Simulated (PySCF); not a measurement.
Spin-rotation constants: SMILES C#Cc1n[nH]nc1[SiH3], C4H5N3Si

Cartesian coordinates in Å; atom numbers follow the order of the lines, from 1:
```xyz
13

C    -1.6592   -2.3830    0.3353
C    -0.6937   -1.6845    0.1908
C     0.4154   -0.8412    0.0210
N     1.6708   -1.2679   -0.0660
N     2.3738   -0.1691   -0.2151
N     1.6800    0.9476   -0.2320
C     0.4161    0.5784   -0.0847
Si   -1.0098    1.7903   -0.0390
H    -2.4957   -3.0025    0.4618
H     3.3781   -0.1857   -0.3098
H    -1.6948    1.6289    1.2463
H    -1.9205    1.4535   -1.1365
H    -0.4648    3.1356   -0.1898
```

Method used: GIAO B3LYP/pcSseg-1 magnetisability, rotational g tensor and spin-rotation constants, non-relativistic, gas phase in PySCF. Geometry: GFN2-xTB.

(1) Give the nuclear spin-rotation constants along the inertial axes (H = +C I·J) beside the isotropic shieldings.

(2) How do the rotational constants and the g tensor change when H9, H10, H11, H12, H13 are replaced by deuterium?

Answers

(1) Rotational constants 2.0121, 1.8873, 0.9849 GHz. A star marks the isotopologue with that one atom substituted, in its own axes.
```tsv
atom	isotope	Caa (kHz)	Cbb (kHz)	Ccc (kHz)	mean (kHz)	σ (ppm)
N4	14N	0.469	0.546	0.056	0.357	-113.5
N5	14N	0.260	0.386	0.101	0.249	-6.9
N6	14N	0.473	0.543	0.062	0.359	-118.4
H9	1H	-0.130	-0.026	-0.114	-0.090	28.8
H10	1H	-0.241	0.264	-0.092	-0.023	20.8
H11	1H	-0.182	-0.087	-0.001	-0.090	27.3
H12	1H	-0.182	-0.087	-0.001	-0.090	27.3
H13	1H	0.063	-0.145	-0.092	-0.058	27.4
C1	13C*	0.411	0.426	0.339	0.392	90.4
C2	13C*	0.437	0.267	0.358	0.354	103.5
C3	13C*	0.787	0.827	0.187	0.600	38.8
C7	13C*	0.847	0.872	0.166	0.628	32.6
Si8	29Si*	-1.069	-1.008	-0.554	-0.877	421.8
```
For the geometry as given, no vibrational averaging.

(2) Constants 1.8017, 1.7138, 0.8964 GHz; g -0.0241, -0.0369, 0.0047, against -0.0271, -0.0404, 0.0051 before.

Cost: the PySCF run behind this (13 atoms in its input) took 20 s (wall time) on one thread of Intel Xeon 6975P-C, with a peak memory of 0.75 GiB. The host was shared, so the time is rough.
